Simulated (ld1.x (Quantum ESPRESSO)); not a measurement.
# Building the PAW potential for Pd (BLYP, scalar-relativistic).

| Property | Result |
| --- | --- |
| Element | Pd (Z = 46) |
| Generator | ld1.x (Quantum ESPRESSO) 7.5 |
| Type | PAW |
| Functional | BLYP |
| Relativity | scalar-relativistic |
| Frozen core | [Ar] 3d10 |
| Valence charge | 18 |
| Reference configuration | 4s2 4p6 4d8 5s0 5p0 (charge +2) |
| Partial waves | 4s (bound): rcut 1.25, rcutus 1.70 bohr; 5s (bound, empty): rcut 1.25, rcutus 1.70 bohr; 4p (bound): rcut 1.35, rcutus 1.60 bohr; 5p (bound, empty): rcut 1.35, rcutus 1.60 bohr; 4d (bound): rcut 1.55, rcutus 1.75 bohr; 4d channel at -0.3 Ry: rcut 1.55, rcutus 1.75 bohr; 4f channel at 0.25 Ry: rcut 1.35, rcutus 1.80 bohr |
| Local potential | all-electron potential smoothed inside 1.55 bohr (lloc = -2) |
| Core correction | a·sin(br)/r model core, default radius (ld1.x builds one for every PAW set, though the input has nlcc=.false.) |
| Augmentation charge | BESSEL, radius 1.35 bohr |

All-electron outer shells of the reference configuration (BLYP, scalar-relativistic, ld1.x):

| shell | level (eV) | outermost node (bohr) | outermost maximum (bohr) |
| --- | --- | --- | --- |
| 3d | -351.08 | – | 0.28 |
| 4s | -110.39 | 0.45 | 0.85 |
| 4p | -75.98 | 0.46 | 0.90 |
| 4d | -27.23 | 0.45 | 1.07 |
| 5s | -20.48 | 1.13 | 2.27 |
| 5p | -14.34 | 1.27 | 2.74 |

Calculated quality:

```
Cutoffs needed                            : 45 Ry and 80 Ry (the cutoffs (Ry, on a coarse ladder) from which the occupation-weighted sum of valence levels, in a spherical-Bessel basis at the reference potential, stays within 10 and 1 mRy of its value at 400 Ry)
Ghost test                                : no extra level below or beside the all-electron valence levels (s, p, d, f tested) (spherical-Bessel basis up to 400 Ry, 20 bohr box)
Largest excitation error                  : -32 meV (all-electron minus pseudo) for 4s1 4p6 4d10 5s0 5p0, out of 7 test configurations
Lowest eigenvalue of the overlap operator : 0.05 (s channel)
```

Generation and tests took about 6.7 s on one core of a shared server CPU.
